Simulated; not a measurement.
Bh I, 107 electrons, occupied as [Rn] 5f14 6d5 7s2 (the NIST ground configuration). All-electron calculation, non-relativistic Kohn-Sham, r2SCAN, spin-polarised, spherical densities, point nucleus; open shells are filled with parallel spins first (spin-orbit coupling, left out, can overturn this in heavy ions); meta-GGA in the generalised Kohn-Sham scheme; relativity is left out, which matters for an element this heavy. Program: a radial shooting solver on a logarithmic mesh with Libxc functionals.

Unscreened Slater integrals over Kohn-Sham orbitals (cm^-1). They are taken over the spin-up orbitals.

F0(7s,7s): 55841
F0(7s,6d): 66659
G2(7s,6d): 13779
F0(7s,6p): 69751
G1(7s,6p): 4423.7
F0(7s,5f): 72947
G3(7s,5f): 2186.5
F0(6d,6d): 99140
F2(6d,6d): 52196
F4(6d,6d): 34664
F0(6d,6p): 113150
F2(6d,6p): 56807
G1(6d,6p): 67609
G3(6d,6p): 42173
F0(6d,5f): 125820
F2(6d,5f): 34651
F4(6d,5f): 16705
G1(6d,5f): 11486
G3(6d,5f): 10271
G5(6d,5f): 8251.3
F0(6p,6p): 136490
F2(6p,6p): 74974
F0(6p,5f): 163490
F2(6p,5f): 59998
G2(6p,5f): 25186
G4(6p,5f): 20508
F0(5f,5f): 251140
F2(5f,5f): 127730
F4(5f,5f): 84916
F6(5f,5f): 63001

Derived for the open shells (J is the average intra-shell exchange parameter used in DFT+U). 6d: Racah B = F2/49 - 5 F4/441 = 672.2 cm^-1, C = 35 F4/441 = 2751 cm^-1, C/B = 4.09, F4/F2 = 0.664, J = (F2 + F4)/14 = 6204 cm^-1.

The run behind this took 0.58 s of wall time on one thread (processor not recorded).
